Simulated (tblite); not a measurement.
Computed values, GFN2-xTB/tblite, gas phase, harmonic and unscaled. The method is semi-empirical: single wavenumbers can be off by several per cent or more. Modes of hydrogen on phosphorus and silicon can be 10 to 20 % off. One conformer each. Thermal functions are those of the rigid rotor and harmonic oscillator, without mixing of conformers.

Question: Order these by their ideal-gas entropy at 298.15 K and 1 bar, highest first (cal/(mol K)).
A. `CC[C@H](C)P(C)(C)=S`
B. `NC(=O)[C@@H](C(F)F)[C@@H](F)C(Cl)Cl`
C. `C#Cc1nnsc1C#N`
D. `CCn1n[n+](C)cc1C`
E. `C1=CC(c2ccco2)=C[SiH2]1`
F. `CCC(C)(C)[P@@H](C)=S`

Answer: B (117.2), A (109.6), F (104.9), D (98.3), E (94.6), C (89.1).

| SMILES | atoms | mass (u) | symmetry number | modes under 300 cm⁻¹ | ZPE (kcal/mol) | S translation (cal/(mol K)) | S rotation | S vibration | S | Cp |
| --- | --- | --- | --- | --- | --- | --- | --- | --- | --- | --- |
| NC(=O)[C@@H](C(F)F)[C@@H](F)C(Cl)Cl | 18 | 222.98 | 1 | 10 | 70.7 | 42.1 | 31.7 | 43.4 | 117.2 | 47.2 |
| CC[C@H](C)P(C)(C)=S | 23 | 150.06 | 1 | 12 | 123.2 | 41.0 | 29.7 | 38.9 | 109.6 | 45.6 |
| CCC(C)(C)[P@@H](C)=S | 23 | 150.06 | 1 | 11 | 123.1 | 41.0 | 29.6 | 34.4 | 104.9 | 44.8 |
| CCn1n[n+](C)cc1C | 21 | 126.10 | 1 | 8 | 112.7 | 40.4 | 28.9 | 28.9 | 98.3 | 37.9 |
| C1=CC(c2ccco2)=C[SiH2]1 | 18 | 148.03 | 1 | 5 | 80.8 | 40.9 | 29.8 | 23.8 | 94.6 | 38.4 |
| C#Cc1nnsc1C#N | 10 | 134.99 | 1 | 4 | 30.8 | 40.6 | 29.2 | 19.3 | 89.1 | 30.0 |

Entropies and Cp are for 298.15 K and 1 bar.

Run times: of two of the runs behind this (GFN2-xTB harmonic vibrations; inputs of 18 atoms), the shorter took 2.9 s of wall time and the longer 3.9 s, on one thread of AMD EPYC or Intel Xeon at 2.5 GHz. The hosts were shared with other jobs.
